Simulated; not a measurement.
`CS[CH2][ZnH]` + `O[SiH3]` → `[SiH3]O[CH2][ZnH]` + CH₃SH  (substitution at a C–S bond)

Gas-phase electronic energies from the program, PBE0-D4/def2-TZVP geometries. CBS: MP2 limit from def2 TZ/QZ plus the TZ coupled-cluster correction, frozen cores. This one scheme is used for every species. DFT in def2-TZVPP. B3LYP here is the variant with VWN-RPA as its local correlation; programs differ in this. Scalar relativity is left out up to krypton. Each species was taken in one conformer, which may not be the lowest.

`CS[CH2][ZnH]`:

Cartesian coordinates in Å:
```
C -0.579 -0.008 -1.460
S -0.163 1.364 -0.380
C -0.134 0.518 1.219
Zn 1.353 -0.752 1.204
H -1.551 -0.432 -1.200
H -0.629 0.383 -2.477
H 0.179 -0.797 -1.432
H 0.072 1.300 1.956
H -1.122 0.113 1.451
H 2.573 -1.690 1.120
```

`O[SiH3]`:

```xyz
6

O    -0.388   -1.214   -0.132
Si   -0.051    0.392    0.018
H     0.341   -1.832   -0.072
H     0.558    0.704    1.341
H    -1.348    1.093   -0.116
H     0.888    0.858   -1.039
```

`[SiH3]O[CH2][ZnH]`:

```xyz
10

Si   -0.155    0.226    1.760
O     0.254    0.531    0.197
C    -0.098   -0.413   -0.825
Zn    0.569    0.299   -2.533
H     0.339    1.369    2.565
H     0.466   -1.044    2.232
H    -1.633    0.094    1.904
H    -1.188   -0.556   -0.847
H     0.340   -1.395   -0.601
H     1.107    0.888   -3.852
```

CH₃SH:

Cartesian coordinates in Å:
```
C -0.387 0.294 -0.074
S 0.914 -0.488 0.905
H 0.028 0.912 -0.869
H -0.939 0.935 0.613
H -1.074 -0.444 -0.488
H 1.458 -1.209 -0.087
```

CCSD(T)/CBS gives +70.1 kJ/mol.

Problem. Another level gave +64.0 kJ/mol. Which?
A. BLYP/def2-TZVPP
B. LDA (SPW92)/def2-TZVPP
C. CCSD(T)/def2-TZVPP
D. B3LYP-D4/def2-TZVPP

Solution. C. CCSD(T)/def2-TZVPP 64.0, B3LYP-D4 59.7, BLYP 53.9, LDA (SPW92) 68.1 kJ/mol.

Largest T1 diagnostic among the species: 0.014.

The D4 term adds +3.5 kJ/mol with B3LYP and +1.7 kJ/mol with PBE0; it sums over pairs of atoms, weighted by their polarisabilities, and B3LYP, whose exchange is more repulsive, gets the larger term. In def2-TZVPP, CCSD(T) changes the Hartree–Fock value by +12.7 kJ/mol (the triples alone add +2.7 kJ/mol) and MP2 by +22.7 kJ/mol. At CCSD(T), def2-SVP lies −23.8 kJ/mol from the extrapolated value and def2-TZVPP −6.1 kJ/mol.

Wall times of runs on species here (6 to 10 atoms): CCSD(T)/def2-SVP single point (2 runs), 0.2 to 0.4 s each; PBE0-D4/def2-TZVPP single point (4 runs), 0.35 to 3 s each; B3LYP-D4/def2-TZVPP single point (4 runs), 0.5 to 4.6 s each; CCSD(T)/def2-TZVPP single point (2 runs), 1.4 to 5.5 s each; PBE0-D4/def2-TZVP relaxation (4 runs), 2.7 to 26 s each; PBE0-D4/def2-TZVP vibrational analysis (4 runs), 7.5 s to 2.2 min each. They ran on 2 to 4 threads of Arm Neoverse V2 or Intel Xeon 6975P-C (where recorded). Some hosts were shared with other jobs. The program was a development build.
